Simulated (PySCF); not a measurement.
PySCF was given this input:
```python
from pyscf import gto, scf, dft

mol = gto.M(
    atom='''
C    -2.68196185    0.99122374   -0.49554019
C    -2.09887692   -0.23485872    0.20020805
N    -0.66386583   -0.29450999    0.01786549
C    -0.02453510   -0.79709834   -1.07331337
C     1.31108648   -0.61086882   -0.88318533
N     1.46584888    0.00736899    0.32043521
C     2.72431158    0.38045671    0.90796329
C     0.25783260    0.19065932    0.84516364
H    -2.27351643    1.90736159   -0.07654291
H    -3.75875413    1.00280061   -0.35869870
H    -2.47302271    0.96907266   -1.56192062
H    -2.31058285   -0.20007830    1.27034659
H    -2.53345090   -1.14580533   -0.21616344
H    -0.54762011   -1.24869866   -1.89151947
H     2.14080897   -0.87225024   -1.50791342
H     3.26113630    1.05838696    0.24353508
H     2.55709078    0.87474933    1.86214129
H     3.34039658   -0.50519784    1.06829651
H     0.05649261    0.65256260    1.79255739
''',
    basis='3-21g',
    charge=1,
    verbose=5,
)

mf = dft.RKS(mol)
mf.xc = 'tpss'
mf.kernel()
```

Problem. What does this run give for the number of basis functions, total energy, HOMO-LUMO gap, HOMO energy, nuclear repulsion energy, Mulliken (on the basis functions themselves) charges in atom order?

Solution. 
| Quantity | Result |
|---|---|
| number of basis functions | 94 |
| total energy | -342.7171 Eh |
| HOMO-LUMO gap | 5.54 eV |
| HOMO energy | -11.09 eV |
| nuclear repulsion energy | 384.4249 Eh |
| Mulliken (on the basis functions themselves) charges in atom order | C1 -0.58, C2 -0.27, N3 -0.71, C4 0.08, C5 0.08, N6 -0.72, C7 -0.42, C8 0.50, H9 0.23, H10 0.26, H11 0.23, H12 0.27, H13 0.28, H14 0.30, H15 0.30, H16 0.28, H17 0.27, H18 0.29, H19 0.32 |
